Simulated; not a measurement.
C3H11ClO3Si2, SMILES `CO[Si@H](O)C[Si@@H](Cl)OC`, relaxed with RKS PBE-D4/def2-SVP in the Gaussian-basis code of the program from a rough embedded geometry. The force threshold is 0.03 eV/Å; the program also tests the step.

The species carries charge 0 and has multiplicity 1.

Start:

```xyz
20

C    -1.652    0.364    2.742
O    -0.563    0.605    1.887
Si    0.136   -0.722    1.244
O     0.531   -1.832    2.393
C     1.633   -0.356    0.219
Si    1.060    0.635   -1.236
Cl    2.718    1.256   -2.289
O     0.182   -0.272   -2.372
C    -0.554    0.453   -3.301
H    -1.363   -0.106    3.660
H    -2.475   -0.085    2.252
H    -2.015    1.414    3.024
H    -0.880   -1.397    0.422
H     0.794   -2.660    2.202
H     2.157   -1.274   -0.095
H     2.389    0.247    0.788
H     0.314    1.866   -0.890
H    -1.347    1.081   -2.812
H    -1.101   -0.311   -3.909
H     0.037    1.094   -3.929
```

(1) How much energy does the relaxation release, and in how many steps? (An estimate is asked.)

(2) Which bonds change most? (Best estimate.)

(3) Give the relaxed structure. (Estimate.)

Answers

(1) Computed: 0.93 eV, in 24 steps, 2 of them rejected.

(2) Computed: O4–H14 from 0.890 to 0.972 Å; C1–H11 from 1.058 to 1.116 Å; O2–Si3 from 1.632 to 1.683 Å; C1–H10 from 1.071 to 1.116 Å.

(3) Computed: 
```xyz
20

C    -1.798    0.307    2.073
O    -0.543    0.290    1.426
Si    0.406   -1.083    1.215
O     1.065   -1.620    2.665
C     1.806   -0.477    0.137
Si    1.218    0.776   -1.114
Cl    2.683    1.067   -2.591
O    -0.125    0.094   -1.840
C    -0.874    0.710   -2.872
H    -1.712    0.060    3.157
H    -2.520   -0.408    1.611
H    -2.231    1.326    1.991
H    -0.429   -2.187    0.621
H     0.527   -2.257    3.165
H     2.279   -1.328   -0.395
H     2.581   -0.019    0.788
H     0.937    2.139   -0.560
H    -1.358    1.653   -2.528
H    -1.672    0.010   -3.194
H    -0.239    0.948   -3.755
```
